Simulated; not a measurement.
All-electron atom: Th3+ in [Rn] 5f1.

All-electron calculation, Dirac Kohn-Sham, BLYP, spin-unpolarised, spherical densities, finite nucleus; open shells fill j = l - 1/2 first; Fermi nuclear charge, rms radius 5.7848 fm. Program: a radial shooting solver on a logarithmic mesh with Libxc functionals.

Energy parts (eV):
part                       energy
total                  -721702.25
kinetic                 872750.27
electron-nucleus      -1850509.28
Hartree                 268579.66
exchange-correlation    -12522.91

Orbitals (lengths in bohr, moments of r in powers of bohr):
| orbital | occ. | eigenvalue (eV) | <r> |
|---|---|---|---|
| 1s1/2 | 2 | -109691.4 | 0.01411 |
| 2s1/2 | 2 | -20334.82 | 0.05847 |
| 2p1/2 | 2 | -19613.79 | 0.04745 |
| 2p3/2 | 4 | -16180.31 | 0.05741 |
| 3s1/2 | 2 | -5108.168 | 0.1521 |
| 3p1/2 | 2 | -4776.383 | 0.1430 |
| 3p3/2 | 4 | -3990.050 | 0.1610 |
| 3d3/2 | 4 | -3453.228 | 0.1390 |
| 3d5/2 | 6 | -3291.813 | 0.1443 |
| 4s1/2 | 2 | -1296.563 | 0.3317 |
| 4p1/2 | 2 | -1147.344 | 0.3303 |
| 4p3/2 | 4 | -944.6837 | 0.3664 |
| 4d3/2 | 4 | -703.8453 | 0.3643 |
| 4d5/2 | 6 | -666.3540 | 0.3753 |
| 4f5/2 | 6 | -350.3955 | 0.3677 |
| 4f7/2 | 8 | -340.8397 | 0.3732 |
| 5s1/2 | 2 | -298.8621 | 0.6985 |
| 5p1/2 | 2 | -241.9430 | 0.7291 |
| 5p3/2 | 4 | -195.5383 | 0.8088 |
| 5d3/2 | 4 | -112.0758 | 0.9169 |
| 5d5/2 | 6 | -105.2886 | 0.9459 |
| 5f5/2 | 1 | -22.6283 | 1.577 |
| 5f7/2 | 0 | -21.9996 | 1.616 |
| 6s1/2 | 2 | -64.5347 | 1.547 |
| 6p1/2 | 2 | -48.2891 | 1.725 |
| 6p3/2 | 4 | -40.5502 | 1.938 |

The highest occupied level is 5f5/2 at -22.628 eV. The density falls to 0.001 e/bohr^3 at r = 3.70 bohr.

Cost: the calculation behind this took 0.21 s of wall time on one thread (processor not recorded).
